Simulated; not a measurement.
Task: Predict a relaxed structure of CrCl octafluoroporphyrin (C₂₀H₄ClCrF₈N₄), charge 0, quartet, at PBE-D4/def2-SVP.

Result: 
```tsv
atom	x (Å)	y (Å)	z (Å)
F1	1.1334	-3.3878	4.1562
C2	1.3450	-2.4136	3.2768
C3	2.4680	-1.6434	3.0955
F4	3.6220	-1.6806	3.7541
C5	2.1788	-0.7268	2.0162
C6	3.0839	0.2145	1.5307
C7	2.8071	1.1027	0.4936
N8	1.6214	1.1934	-0.2086
C9	1.7968	2.1880	-1.1505
C10	0.8582	2.6056	-2.0915
C11	-0.4198	2.0646	-2.2139
N12	-0.9535	1.0498	-1.4442
C13	-2.2294	0.8228	-1.9218
C14	-3.1285	-0.1298	-1.4475
C15	-2.8584	-1.0054	-0.3981
N16	-1.6839	-1.0748	0.3253
C17	-1.8482	-2.0906	1.2462
C18	-0.9033	-2.5203	2.1755
C19	0.3690	-1.9684	2.3086
N20	0.8912	-0.9315	1.5603
C21	-3.1690	-2.6627	1.1144
F22	-3.6344	-3.6496	1.8734
C23	-3.7953	-1.9893	0.0940
F24	-5.0227	-2.1577	-0.3880
C25	-2.5151	1.7330	-3.0074
F26	-3.6707	1.7730	-3.6632
C27	-1.3925	2.5037	-3.1883
F28	-1.1824	3.4810	-4.0646
C29	3.1203	2.7548	-1.0238
F30	3.5830	3.7457	-1.7795
C31	3.7471	2.0813	-0.0038
F32	4.9728	2.2530	0.4814
H33	4.0781	0.2599	1.9957
H34	1.1435	3.4126	-2.7802
H35	-4.1130	-0.1940	-1.9308
H36	-1.1790	-3.3459	2.8457
Cr37	0.0539	-0.1020	-0.1001
Cl38	0.8256	-1.5654	-1.5380
```
Point group C4v (tolerance 0.1 Å). The metal has 5 neighbours: N 2.04 Å, N 2.04 Å, N 2.04 Å, N 2.04 Å, Cl 2.19 Å. This is one stationary point.

Single mean-field runs in def2-SVP are fitted with def2-universal-jkfit.

The PBE-D4/def2-SVP relaxation behind this (38 atoms in its input) took 38 s of wall time on one NVIDIA H100 GPU, with 2 threads of AMD EPYC 7R13. Command: `dft run in.yaml --threads 2 --pin off --events-out ev --progress --plain --max-ram 20480MiB --backend cuda --devices 0, --max-vram 18GiB`. The host and GPU were shared, and the program was a development build.
